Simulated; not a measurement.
Reactions of AlBrH$_{3}$NO (`[NH2][Al]([OH])[Br]`).

Gas-phase electronic energies from the program, PBE0-D4/def2-TZVP geometries. CCSD(T)/CBS is the MP2 limit (def2-TZVPP, def2-QZVPP) plus CCSD(T) − MP2 in def2-TZVPP, frozen cores. Double bonds are as drawn, so ΔE can hold a change between cis and trans. DFT in def2-TZVPP. B3LYP here is the variant with VWN-RPA as its local correlation; programs differ in this. For Br, Ge, Mg outer-core shells are correlated without core-valence functions, which leaves a few kJ/mol of doubt a bond. Scalar relativity is left out up to krypton. One conformer a species, not always the lowest.

```tsv
reaction	CCSD(T)/CBS(def2) (eV)
`[NH2][Al]([OH])[Br]` + `C[CH2][Mg][OH]` → `C[CH2][Al]([NH2])[OH]` + `[OH][Mg][Br]`	-0.65
`[NH2][Al]([OH])[Br]` + `C/C(F)=C\F` → `[CH3][Al]([NH2])[OH]` + `F/C=C(\F)Br`	2.18
`[NH2][Al]([OH])[Br]` + `CN[SiH](F)Br` → `[OH][Al]([Br])[Br]` + `CN[SiH](N)F`	?
`[NH2][Al]([OH])[Br]` + `[CH3][GeH2][SiH2]Cl` → `[NH2][Al]([OH])[SiH2]Cl` + `[CH3][GeH2][Br]`	0.86
```

(1) Fill in the missing values. (An estimate is asked.)

Largest T1 diagnostic: 0.012, for `C/C(F)=C\F`.

Results:

(1) Computed: `[NH2][Al]([OH])[Br]` + `CN[SiH](F)Br` → `[OH][Al]([Br])[Br]` + `CN[SiH](N)F`: -0.41 eV.

Wall times of runs on species here (4 to 13 atoms): PBE0-D4/def2-TZVPP single point (13 runs), 1.6 to 6.5 s each; PBE0-D4/def2-TZVP vibrational analysis (9 runs), 49 s to 2.5 min each. They ran on 2 to 4 threads of various Arm Neoverse and Intel Xeon processors (where recorded). Some hosts were shared, so the times are rough. The program was a development build.
